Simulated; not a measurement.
`F[SiH2]N[SiH2]Cl` and `C[SiH2]N[SiH2]F` differ in one atom or group.

PBE0-D4/def2-TZVP geometries, multiplicity 1. Each molecule was computed in one conformer, which needn't be the lowest.

```
                             property  `F[SiH2]N[SiH2]Cl`
    LUMO energy (PBE/def2-TZVPP) / eV               -0.78
    HOMO energy (PBE/def2-TZVPP) / eV               -7.24
HOMO–LUMO gap (B3LYP/def2-TZVPP) / eV                8.20
   HOMO energy (PBE0/def2-TZVPP) / eV               -8.63
  HOMO energy (B3LYP/def2-TZVPP) / eV               -8.36
 HOMO–LUMO gap (PBE0/def2-TZVPP) / eV                8.69
```

Question: Give the same properties after the change, and the shifts. (An estimate is asked.)

Answer: The calculation gave: 
| property | `C[SiH2]N[SiH2]F` | shift |
| --- | --- | --- |
| LUMO energy (PBE/def2-TZVPP) / eV | -0.50 | 0.28 |
| HOMO energy (PBE/def2-TZVPP) / eV | -6.58 | 0.66 |
| HOMO–LUMO gap (B3LYP/def2-TZVPP) / eV | 7.79 | -0.41 |
| HOMO energy (PBE0/def2-TZVPP) / eV | -7.93 | 0.70 |
| HOMO energy (B3LYP/def2-TZVPP) / eV | -7.70 | 0.66 |
| HOMO–LUMO gap (PBE0/def2-TZVPP) / eV | 8.27 | -0.42 |

With PBE0 the HOMO rises by 0.70 eV and the LUMO rises by 0.28 eV, so the gap narrows by about 0.42 eV. PBE moves the HOMO by 0.66 eV and ωB97M-V by 0.70 eV. The zero-point energy changes by 90.7 kJ/mol with +9 modes.

Positive LUMOs are unbound, so they and the gaps depend on the basis.

B3LYP here is the variant with VWN-RPA as its local correlation; programs differ in this.

Wall-clock times of runs on species here (10 to 13 atoms): PBE0-D4/def2-TZVPP single point (2 runs), 2.1 to 2.8 s each; B97M-V/def2-TZVPP single point (2 runs), 4.4 to 7.5 s each; PBE0-D4/def2-TZVP relaxation (2 runs), 24 to 33 s each; PBE0-D4/def2-TZVP vibrational analysis (2 runs), 1.8 to 1.9 min each. They ran on 4 threads of Intel Xeon Platinum 8581C (where recorded). Some hosts were shared with other jobs. The program was a development build.
